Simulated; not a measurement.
The actinium ion Ac4+, 85 electrons, occupied as [Hg] 6p5 (the NIST ground configuration). Calculated with a radial shooting solver on a logarithmic mesh with Libxc functionals: scalar-relativistic Kohn-Sham, PBEsol, spin-polarised, spherical densities, point nucleus; open shells are filled with parallel spins first (spin-orbit coupling, left out, can overturn this in heavy ions).

Local quantities along the radius. ELF = 1/(1 + alpha^2) is the electron localisation function; alpha = (tau - tau_W)/tau_unif compares the Pauli kinetic energy density with that of the uniform gas (summed over spins). tau is taken from the large components.

```
   r/bohr * ELF (the largest magnitude, 1, reaches the edge; | marks zero)
0.0005662 |                                                      *
0.0007612 |                                                      *
 0.001015 |                                                      *
 0.001365 |                                                      *
 0.001835 |                                                      *
 0.002448 |                                                      *
 0.003291 |                                                      *
 0.004424 |                                                      *
 0.005948 |                                                     *
 0.007934 |                                                    *
  0.01067 |                                              *
  0.01434 |                              *
  0.01913 |                  *
  0.02572 |                      *
  0.03457 |                                    *
  0.04611 |                                       *
    0.062 |                           *
  0.08336 |                   *
   0.1121 |                                  *
   0.1495 |                                    *
    0.201 |                *
   0.2702 |                             *
   0.3604 |                                      *
   0.4845 |                     *
   0.6514 |                        *
   0.8688 |                                   *
    1.168 |                     *
     1.57 |                           *
    2.111 |                                       *
    2.816 |                          *
    3.786 |  *
     5.09 *
```

On this mesh the ELF has minima near r = 0.019, 0.083, 0.20, 0.56, 1.4 bohr, which separate the shells, and maxima near 0.040 (0.74), 0.13 (0.71), 0.36 (0.71), 0.87 (0.65), 2.1 (0.73).

Self-consistent cycle (total energy in hartree, residual of the potential): 1: -25662.24280, 3e+01; 2: -25688.05782, 1e+01; 3: -25694.70954, 1e+00; 4: -25694.41413, 7e-01; 5: -25694.45195, 6e-02; 6: -25694.45874, 8e-04; 7: -25694.45885, 1e-03; 8: -25694.45885, 6e-04; 9: -25694.45886, 3e-05; 10: -25694.45886, 2e-05; 11: -25694.45886, 2e-06; 12: -25694.45886, 3e-07; 13: -25694.45886, 2e-08.

Cost: the calculation behind this took 0.43 s on one thread (processor not recorded).
